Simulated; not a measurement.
## Redistribution: C2HCl5 + C2HF5 → C2H2Cl4 + C2ClF5

Species: C2HCl5 `ClC(Cl)C(Cl)(Cl)Cl`, singlet; C2HF5 (pentafluoroethane) `FC(F)C(F)(F)F`, singlet; C2H2Cl4 (1,1,1,2-tetrachloroethane) `ClCC(Cl)(Cl)Cl`, singlet; C2ClF5 (chloropentafluoroethane) `FC(F)(F)C(F)(F)Cl`, singlet. The partners trade Cl for H; both sit on C, so the bond types are kept.

Shapes, held fixed at every level: PBE0-D4/def2-TZVP. Programs: an electronic-structure code. The zero-point and thermal change to 298 K, harmonic and unscaled (PBE0-D4/def2-TZVP), is -1.5 kJ/mol.

| level | kind | ΔH(298 K) (kJ/mol) |
| --- | --- | --- |
| SPW92/def2-TZVPP | LDA | -25.6 |
| PBE-D4/def2-TZVPP | GGA | -21.9 |
| r2SCAN-D4/def2-TZVPP | meta-GGA | -27.5 |
| BHLYP-D4/def2-TZVPP | global hybrid | -18.6 |
| PBE0-D4/def2-TZVPP | global hybrid | -21.6 |
| wB97M-V/def2-TZVPP | range-separated hybrid | -22.1 |
| MP2/def2-TZVPP | perturbation theory | -12.8 |

MP2/def2-TZVPP gives ΔH(298 K) = -12.8 kJ/mol; the levels span -27.5 to -12.8. The median of the levels is -21.9. No measured value is set beside it here. MP2/def2-TZVPP lies outside the range of all other levels here, so it shouldn't be taken on trust.

Time and hardware: 32 timed runs behind this (inputs of 8 atoms) took 0.95 s to 4.1 min of wall time each (median 7.5 s), on 2 to 4 threads of AMD EPYC 7R13 or Arm Neoverse V1, plus one NVIDIA H100 GPU for 9 of the runs. The hosts and some GPUs were shared, and the program was a development build.
